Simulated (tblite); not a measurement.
C₅H₁₂N₂Si.
Geometry (GFN2-xTB, Å), atoms numbered from 1 in this order:
```
atom  x, y, z in Å
C1    -2.0700    0.9743    0.1572
N2    -1.2199    0.0467   -0.5552
C3    -1.3662   -1.3062   -0.0609
C4     0.1563    0.4878   -0.6678
C5     0.9050   -0.3865   -1.6465
N6     2.0923   -0.7465   -1.4390
Si7    2.6894   -0.1640    0.0996
C8     1.0017    0.5611    0.6240
H9    -1.9799    1.9625   -0.2922
H10   -1.8283    1.0518    1.2283
H11   -3.1040    0.6428    0.0625
H12   -1.2095   -1.3960    1.0249
H13   -0.6552   -1.9557   -0.5686
H14   -2.3770   -1.6485   -0.2850
H15    0.1228    1.4842   -1.1322
H16    0.3924   -0.6803   -2.5573
H17    3.7156    0.8505   -0.1165
H18    3.1447   -1.2969    0.8975
H19    0.5414   -0.0493    1.3998
H20    1.0434    1.5789    1.0050
```

Level: GFN2-xTB in tblite, geometry and Hessian alike; calculated harmonic values, unscaled, isolated species. This tight-binding method is rough: wavenumbers can miss measured ones by several per cent, in bad cases by 10 to 20. Modes of hydrogen on silicon can be 10 to 20 % off. One conformer, not necessarily the lowest.

Harmonic wavenumbers (cm⁻¹): 51.9, 92.6, 180.1, 203.3, 220.6, 255.3, 341.7, 354.4, 432.4, 449.8, 473.5, 507.8, 575.1, 623.7, 658.8, 757.5, 769.5, 782.8, 801.7, 850.8, 905.2, 938.0, 1041.1, 1052.8, 1064.0, 1079.0, 1112.1, 1146.2, 1166.9, 1210.2, 1245.6, 1252.4, 1281.6, 1312.2, 1412.4, 1424.1, 1478.9, 1481.9, 1492.0, 1497.5, 1505.4, 1697.4, 2294.7, 2305.2, 2850.3, 2857.9, 2872.7, 2996.5, 2997.6, 3000.6, 3005.1, 3012.7, 3017.2, 3024.8.

A = 3545, B = 1131, C = 1031 MHz; mass 128.077 u (most abundant isotopes); point group C1, symmetry number 1.

Q: What is the zero-point energy?

A: ½Σν̃ = 35708 cm⁻¹ = 102.09 kcal/mol.

Q: Entropy at 350 K, 1 bar (ideal gas, RRHO, classical rotation)?

A: Translation 41.28, rotation 29.22, vibration 30.42: S = 100.9 cal/(mol K).

Q: And Cp and H(350 K) − H(0)?

A: Cp = 44.00 cal/(mol K), of which vibrations give 36.05 (their classical limit is 54 R = 107.3); H(350 K) − H(0) = 8.72 kcal/mol without the zero-point energy, 5.94 from vibrations.

Q: Blend soft modes into free rotors: weight 1/[1 + (100 cm⁻¹/ν̃)⁴] for the oscillator and the rest for a rotor with moment μB/(μ + B), μ = h/(8π²ν), B = 10⁻⁴⁴ kg m². What vibrational entropy results?

A: 28.63 cal/(mol K) in place of 30.42, which changes −T·S at 350 K by +0.63 kcal/mol.

Q: How do the functions run with temperature in this model?

A: 
| T (K) | S (cal/(mol K)) | Cp (cal/(mol K)) | H − H(0) (kcal/mol) | G − H(0) (kcal/mol) | ln q(vib) |
| --- | --- | --- | --- | --- | --- |
| 150 | 74.3 | 21.9 | 2.13 | -9.02 | 2.17 |
| 250 | 88.1 | 32.9 | 4.87 | -17.15 | 4.39 |
| 298.15 | 94.3 | 38.3 | 6.58 | -21.54 | 5.52 |
| 400 | 107.1 | 49.2 | 11.05 | -31.80 | 8.00 |
| 600 | 130.4 | 65.9 | 22.66 | -55.61 | 13.00 |
| 900 | 160.5 | 82.3 | 45.10 | -99.40 | 20.32 |

q(vib) and H(0) count from the zero-point level.

Q: What must be added to the electronic energy to get the Gibbs energy at 350 K and 1 bar?

A: ZPE + [H(350 K) − H(0)] − T·S = 102.09 + 8.72 − 35.32 = 75.49 kcal/mol.

Hindered rotation and anharmonicity are outside this model. Other conformers, if any are populated, would add a mixing term that is left out. The structure is chiral; the term R ln 2 for an equal mix with its mirror image is left out.

The run took 0.82 s wall on one thread of an Arm Neoverse V1, shared host with 32 logical CPUs at a one-minute load of 27. The figure is for the frequency step alone.
